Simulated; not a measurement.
The numbers below are computed, except where a source is named.
The curium ion Cm+ inside a hard spherical wall (all orbitals vanish at R), configuration held at [Rn] 5f7 7s2 and not refilled when levels cross. Level of theory: scalar-relativistic Kohn-Sham, PBE, spin-polarised, spherical densities, point nucleus; open shells are filled with parallel spins first (spin-orbit coupling, left out, can overturn this in heavy ions) (a radial shooting solver on a logarithmic mesh with Libxc functionals). Eigenvalues in eV for spin up, with the zero of energy where the potential of the charges vanishes at infinity; a dash marks a level that is unbound or too diffuse for the functional's potential to be trusted. A positive occupied level is held by the wall or, in an anion where self-interaction has pushed it up, behind a barrier. The pressure on the wall is -dE/dV.

| R (bohr) | E (hartree) | kinetic (hartree) | e(6s) | e(6p) | e(5f) | e(7s) | e(6d, empty) | e(7p, empty) | pressure (GPa) |
|---|---|---|---|---|---|---|---|---|---|
| free | -31225.7283 | 37516.069 | -65.371 | -34.755 | -16.084 | -10.721 | -9.119 | -5.954 | 0 |
| 15 | -31225.7283 | 37516.069 | -65.371 | -34.755 | -16.084 | -10.721 | -9.119 | -5.954 | < 0.0001 |
| 12 | -31225.7283 | 37516.069 | -65.370 | -34.754 | -16.083 | -10.720 | -9.118 | -5.946 | 0.000283 |
| 8 | -31225.7244 | 37516.112 | -65.215 | -34.603 | -15.929 | -10.580 | -8.982 | -5.483 | 0.191 |
| 6 | -31225.6763 | 37516.455 | -64.326 | -33.752 | -15.043 | -9.482 | -8.119 | -3.037 | 4.24 |
| 5 | -31225.5455 | 37517.178 | -63.005 | -32.519 | -13.711 | -7.160 | -6.617 | 1.336 | 21.7 |
| 3 | -31222.3565 | 37531.843 | -50.051 | -19.425 | 0.627 | 30.143 | 13.153 | 55.502 | 1550 |
| 2.5 | -31217.0642 | 37553.525 | -36.650 | -3.326 | 15.626 | 76.599 | 37.088 | 114.06 | 6520 |
| 2 | -31200.1197 | 37616.498 | -2.249 | 41.238 | 49.133 | 193.69 | 99.648 | 252.43 | 35100 |
| 1.5 | -31131.4600 | 37850.661 | 123.22 | 200.94 | 141.96 | 543.44 | 298.73 | 644.63 | 286000 |

Run times: 10 timed runs behind this took 0.43 to 0.54 s of wall time each (median 0.48 s), on one thread (processor not recorded).
